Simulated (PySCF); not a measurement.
Rapidly exchanging positions averaged, isolated molecule, a single conformation, non-relativistic Hamiltonian. GFN2-xTB geometry; σ from GIAO-PBE0/pcSseg-1; PySCF 2.14.0 with density-fitted response routines.

Shifts are taken against calculated references (same method and geometry level): 1H, 13C against TMS. Acid and N–H amide carbonyl carbons lie up to 10 ppm further downfield in solution (hydrogen bonding). Shifts are as computed. Against solution values, carbons near 30 ppm lie about +3 ppm off and those near 130 ppm about +5 ppm; carbons on Cl a further +6 ppm. Of 1211 compounds with measured shifts, 218 miss one by over three times the rms of a fit or turn the order of signals round; such compounds aren't used in these exercises. Carbons bonded to Cl come out too deshielded. OH and NH positions are gas-phase values without hydrogen bonding to other molecules.

Task: Order these molecules by the shift of their most deshielded carbon, lowest δ first.
A. COCc1ccno1
B. O=C/C([SiH3])=C/OC(F)(F)F
C. C=C(/C=N/C)C(=O)O
D. N#Cc1cccc(F)p1

Result: C (170.7 ppm, carboxylic acid carbon), A (179.0 ppm, substituted aromatic carbon next to the ring oxygen), B (196.1 ppm, aldehyde carbonyl carbon), D (211.5 ppm, aromatic carbon bearing fluorine).

Task: Order these molecules by the shift of their most shielded carbon, lowest δ first.
A. N#Cc1cccc(F)p1
B. C=C(/C=N/C)C(=O)O
C. Clc1pcpcp1
D. COCc1ccno1
E. O=C/C([SiH3])=C/OC(F)(F)F

Result: B (51.9 ppm, methyl carbon bonded to N), D (59.9 ppm, methyl carbon bonded to O), A (124.6 ppm, nitrile carbon), E (130.2 ppm, CF3 carbon), C (190.7 ppm, aromatic CH).

Task: How many 13C and 1H signals does each give (equivalence by symmetry and fast rotation, but not about amide C–N or C=N bonds)? `Clc1pcpcp1`, `C=C(/C=N/C)C(=O)O`, `N#Cc1cccc(F)p1`, `O=C/C([SiH3])=C/OC(F)(F)F`, `COCc1ccno1`

Result: Clc1pcpcp1: 2 C, 1 H; C=C(/C=N/C)C(=O)O: 5 C, 5 H; N#Cc1cccc(F)p1: 6 C, 3 H; O=C/C([SiH3])=C/OC(F)(F)F: 4 C, 3 H; COCc1ccno1: 5 C, 4 H.

Run times: 5 timed runs behind this (PBE0/pcSseg-1 NMR shielding; inputs of 9 to 15 atoms) needed 22 to 77 s of wall time each (median 36 s), on one thread of Arm Neoverse V1 or Intel Xeon at 2.7 GHz (where recorded). Some hosts were shared, so the times are rough.
